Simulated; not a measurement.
Consider the ligand exchange at a Ge–C bond: `C=[CH][GeH]([OH])[SH]` + NH₃ → `[NH2][GeH]([OH])[SH]` + `C=C`.

Isolated molecules relaxed with PBE0-D4/def2-TZVP; ΔE leaves out vibrations. CCSD(T)/CBS is the MP2 limit (def2-TZVPP, def2-QZVPP) plus CCSD(T) − MP2 in def2-TZVPP, frozen cores. This one scheme is used for every species. Functionals use def2-TZVPP. B3LYP here is the variant with VWN-RPA as its local correlation; programs differ in this. For Ge outer-core shells are correlated without core-valence functions, which leaves a few kJ/mol of doubt a bond. Scalar relativity is left out up to krypton. One conformer a species, not always the lowest.

```csv
level,ΔE (kJ/mol),difference from CCSD(T)/CBS
LDA (SPW92),-12.9,1.0
r2SCAN-D4,-15.8,-1.9
B2PLYP,-18.2,-4.3
BLYP,-20.1,-6.2
PBE0,-15.9,-2.0
B3LYP,-20.4,-6.5
RPA@PBE/def2-TZVPP,-13.2,0.7
HF/def2-TZVPP,-27.7,-13.8
SCS-MP2/def2-QZVPP,-16.1,-2.2
MP2/CBS(def2),-12.2,1.7
CCSD(T)/CBS,-13.9,0
```

Largest T1 diagnostic among the species: 0.012.

Leaving LDA and LC-ωPBE aside and taking each functional with its dispersion term where it has one, the values, not all of them listed here, spread over 6.6 kJ/mol, from B2PLYP to revPBE-D4. In def2-TZVPP, CCSD(T) changes the Hartree–Fock value by +13.6 kJ/mol (the triples alone add +1.9 kJ/mol) and MP2 changes it by +15.3 kJ/mol.

CCSD(T)/CBS has its own doubt, a few kJ/mol and more with outer-core shells, so smaller differences from it don't rank the levels.

Wall times of runs on species here (4 to 11 atoms): revPBE-D4/def2-TZVPP single point (4 runs), 0.45 to 1.9 s each; PBE-D4/def2-TZVPP single point (4 runs), 0.65 to 2.3 s each; PBE0-D4/def2-TZVP relaxation (4 runs), 2.4 to 29 s each; PBE0-D4/def2-TZVP vibrational analysis (4 runs), 7.5 s to 1.9 min each. They ran on 2 to 4 threads of AMD EPYC 7R13 or AMD EPYC 9R45 (where recorded). Some hosts were shared, and the program was a development build.
